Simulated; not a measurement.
Mc I, configuration [Rn] 5f14 6d10 7s2 7p3 (a chosen configuration; the ground configuration is not known). Calculated with a radial shooting solver on a logarithmic mesh with Libxc functionals: non-relativistic Kohn-Sham, BP86, spin-polarised, spherical densities, point nucleus; open shells are filled with parallel spins first (spin-orbit coupling, left out, can overturn this in heavy ions); relativity is left out, which matters for an element this heavy.

Local quantities along the radius. ELF = 1/(1 + alpha^2) is the electron localisation function; alpha = (tau - tau_W)/tau_unif compares the Pauli kinetic energy density with that of the uniform gas (summed over spins); -r V(r) is the screened charge that the Kohn-Sham potential of spin up presents (atomic units); s = |grad rho|/(2 (3 pi^2)^(1/3) rho^(4/3)) is the reduced gradient; 4 pi r^2 rho is in e/bohr.

r (bohr)     ELF    alpha  -r V(r)       s  4 pi r^2 rho
0.0008349  0.999  0.02732    114.4  0.3832         7.995
0.0009797  0.999  0.02857    114.2  0.3874         10.65
0.00115    0.999  0.03011    114.1  0.3924         14.10
0.001349   0.999  0.03203    114.0  0.3983         18.55
0.001596   0.999  0.03458    113.8  0.4057         24.53
0.001873   0.999  0.03769    113.5  0.4141         31.70
0.002198   0.998  0.04170    113.3  0.4242         40.52
0.002579   0.998  0.04696    113.0  0.4361         51.12
0.003027   0.997  0.05399    112.6  0.4504         63.55
0.003552   0.996  0.06359    112.2  0.4675         77.63
0.004202   0.994  0.07783    111.7  0.4890         93.70
0.004931   0.991  0.09755    111.1  0.5133         109.4
0.005787   0.984   0.1268    110.5  0.5418         124.3
0.006791   0.971   0.1717    109.7  0.5744         137.1
0.007969   0.944   0.2425    108.8  0.6099         146.1
0.009427   0.883   0.3634    107.8  0.6458         150.6
0.01106    0.769   0.5478    106.6  0.6692         150.0
0.01298    0.599   0.8189    105.3  0.6646         146.2
0.01523    0.434    1.143    103.8  0.6101         142.4
0.01788    0.346    1.374    102.2  0.4994         143.0
0.02115    0.360    1.333    100.2  0.3634         152.4
0.02482    0.462    1.079    98.04  0.2785         170.7
0.02912    0.596   0.8231    95.68  0.2627         194.0
0.03418    0.684   0.6804    93.04  0.2982         214.4
0.04011    0.689   0.6725    90.11  0.3553         223.2
0.04744    0.599   0.8182    86.71  0.4027         217.1
0.05568    0.465    1.074    83.17  0.3926         204.3
0.06534    0.397    1.232    79.34  0.3102         198.8
0.07667    0.460    1.084    75.26  0.2276         208.4
0.08998    0.590   0.8339    70.94  0.2271         224.5
0.1056     0.649   0.7348    66.37  0.2948         227.1
0.1249     0.560   0.8860    61.34  0.3681         205.0
0.1466     0.403    1.218    56.38  0.3418         178.0
0.172      0.399    1.228    51.38  0.2182         171.1
0.2019     0.573   0.8633    46.42  0.1894         181.8
0.2369     0.699   0.6555    41.54  0.2960         177.8
0.2802     0.628   0.7696    36.55  0.4690         138.1
0.3288     0.339    1.397    31.94  0.5241         92.71
0.3859     0.271    1.638    27.56  0.2545         75.13
0.4528     0.558   0.8905    23.52  0.1468         82.23
0.5314     0.715   0.6310    19.68  0.2798         83.69
0.6286     0.628   0.7690    16.01  0.4596         65.33
0.7377     0.409    1.203    12.97  0.5474         43.38
0.8657     0.336    1.406    10.40  0.4442         30.75
1.016      0.515   0.9704    8.281  0.3626         25.88
1.192      0.675   0.6941    6.488  0.4464         21.65
1.41       0.642   0.7460    4.935  0.6182         15.33
1.655      0.470    1.061    3.770  0.7819         9.552
1.942      0.314    1.479    2.889  0.8472         5.722
2.279      0.327    1.433    2.267  0.7824         3.743
2.675      0.527   0.9480    1.828  0.7531         2.717
3.139      0.727   0.6131    1.477  0.8740         1.966
3.713      0.786   0.5224    1.177   1.164         1.251
4.357      0.726   0.6147   0.9393   1.631        0.6917
5.113      0.550   0.9042   0.7308   2.410        0.3165
6          0.287    1.578   0.5299   3.782        0.1169
7.041      0.088    3.219   0.3500   6.301       0.03417
8.329      0.015    8.033   0.2565   11.53      0.007253
9.775      0.002    22.82   0.2208   22.42      0.001268
11.47      0.000    79.62   0.1836   48.57     0.0001628

On this mesh the ELF has minima near r = 0.018, 0.065, 0.17, 0.39, 0.87, 1.9 bohr, which separate the shells, and maxima near 0.040 (0.69), 0.11 (0.65), 0.24 (0.70), 0.53 (0.72), 1.2 (0.67), 3.7 (0.79).

The calculation behind this took 0.31 s of wall time on one thread (processor not recorded).
